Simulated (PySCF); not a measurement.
Geometry:
```tsv
atom	x (Å)	y (Å)	z (Å)
Ga1	-0.007	0.145	-2.729
Sb2	0.005	-0.038	-0.055
C3	1.154	1.469	0.925
C4	-1.895	0.184	0.890
C5	0.744	-1.817	0.864
H6	1.086	1.347	2.015
H7	0.769	2.455	0.633
H8	2.201	1.385	0.604
H9	-2.328	1.149	0.592
H10	-2.560	-0.623	0.556
H11	-1.780	0.146	1.982
H12	0.149	-2.674	0.522
H13	1.792	-1.967	0.571
H14	0.672	-1.725	1.957
F15	1.710	0.053	-3.113
F16	-0.747	1.734	-2.916
F17	-0.993	-1.221	-3.238
```

Geometry: PBE0-D3(BJ)/def2-SVP; GIAO shifts from PySCF, gas phase, scalar relativity only through the core potential, averaged over equivalent atoms.

At PBE/pcSseg-1 (pcSseg-2 on Ga, def2-TZVP on Sb) (260 basis functions, 61 s wall time on 1 thread of an Arm Neoverse V2, shared host):
```csv
atoms,δ (ppm)
Ga1,202.2
C3/C4/C5,3.6
H6/H7/H8/H9/H10/H11/H12/H13/H14,0.97
F15/F16/F17,-172.8
```

δ = σ(ref) − σ, references computed at the same level: 71Ga (1747.17 ppm) against [Ga(H2O)6]3+; 13C (180.03 ppm) and 1H (31.20 ppm) vs TMS; 19F (144.73 ppm) against CFCl3.

Question: Estimate the result of repeating the calculation with PBE0/pcSseg-1 (pcSseg-2 on Ga, def2-TZVP on Sb).

Answer: 
```json
{"atoms": "Ga1", "δ at PBE0/pcSseg-1 (pcSseg-2 on Ga, def2-TZVP on Sb)": "203.6", "change": "+1.4"}
{"atoms": "C3/C4/C5", "δ at PBE0/pcSseg-1 (pcSseg-2 on Ga, def2-TZVP on Sb)": "2.0", "change": "-1.6"}
{"atoms": "H6/H7/H8/H9/H10/H11/H12/H13/H14", "δ at PBE0/pcSseg-1 (pcSseg-2 on Ga, def2-TZVP on Sb)": "0.98", "change": "+0.01"}
{"atoms": "F15/F16/F17", "δ at PBE0/pcSseg-1 (pcSseg-2 on Ga, def2-TZVP on Sb)": "-173.3", "change": "-0.5"}
```

δ = σ(ref) − σ, references computed at the same level: 71Ga (1817.03 ppm) vs [Ga(H2O)6]3+; TMS for 13C (184.41 ppm), 1H (31.27 ppm); 19F (177.25 ppm) against CFCl3.

The largest change is at C3/C4/C5 (carbon bonded to Sb, 3 H). Cost: 260 basis functions, 59 s wall time on 1 thread of an Arm Neoverse V2, shared host.

Sb is described by an effective core potential, so it has no shielding of its own here; spin–orbit effects on the atoms bonded to it, which can be large, are absent, and the values of these neighbours are rough. Relativistic effects, spin–orbit coupling among them, are left out; they matter for Ga and for the light atoms bonded to it. Unscaled 19F shifts against computed CFCl3 carry errors that often reach 10 to 50 ppm.
